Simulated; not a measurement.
Values are calculated unless marked as measured or tabulated.
All-electron atom: Dy3+ in [Kr] 4d10 4f9 5s2 5p5 6p1 (not the ground configuration).

Level of theory: Dirac Kohn-Sham, PBEsol, spin-unpolarised, spherical densities, point nucleus; open shells fill j = l - 1/2 first (a radial shooting solver on a logarithmic mesh with Libxc functionals).

Energy parts (hartree):
| part | energy |
|---|---|
| total | -12161.3782 |
| kinetic | 13342.3127 |
| electron-nucleus | -29906.6515 |
| Hartree | 4661.9910 |
| exchange-correlation | -259.0304 |

Orbitals (lengths in bohr, moments of r in powers of bohr; <r^-3> diverges for s and p1/2):
orbital  occ.  eigenvalue (hartree)      <r^2>  <r^-3>      <r>  small-component weight
1s1/2       2             -1970.503  0.0006096       -  0.02112                6.07e-02
2s1/2       2             -329.1724   0.009464       -  0.08924                1.35e-02
2p1/2       2             -313.1394   0.006849       -  0.07439                1.35e-02
2p3/2       4             -283.7493   0.008075   11000  0.08145                1.25e-02
3s1/2       2             -74.39534    0.06281       -   0.2342                4.31e-03
3p1/2       2             -67.40342    0.05831       -   0.2239                4.25e-03
3p3/2       4             -61.30144    0.06527    2365   0.2372                3.95e-03
3d3/2       4             -49.28225    0.05174   400.1   0.2097                3.84e-03
3d5/2       6             -47.94951    0.05367   352.8   0.2138                3.75e-03
4s1/2       2             -15.86878     0.3169       -   0.5296                1.38e-03
4p1/2       2             -13.11117     0.3320       -   0.5399                1.30e-03
4p3/2       4             -11.74182     0.3704   531.3   0.5705                1.19e-03
4d3/2       4              -7.19945     0.4207   76.72   0.6020                1.02e-03
4d5/2       6              -6.95079     0.4357   66.58   0.6127                9.91e-04
4f5/2       6              -1.53408     0.7972   9.967   0.7889                6.12e-04
4f7/2       3              -1.49892     0.8199   9.587   0.7995                6.01e-04
5s1/2       2              -3.10041      1.787       -    1.262                3.03e-04
5p1/2       2              -2.31773      2.189       -    1.393                2.48e-04
5p3/2       3              -2.11816      2.460   76.93    1.477                2.23e-04
6p1/2       1              -0.75547      12.67       -    3.375                5.21e-05
6p3/2       0              -0.72044      13.78   13.82    3.521                4.88e-05

The highest occupied level is 6p1/2 at -20.557 eV. The density falls to 0.001 e/bohr^3 at r = 4.28 bohr.

The run behind this took 0.17 s on one thread (processor not recorded).
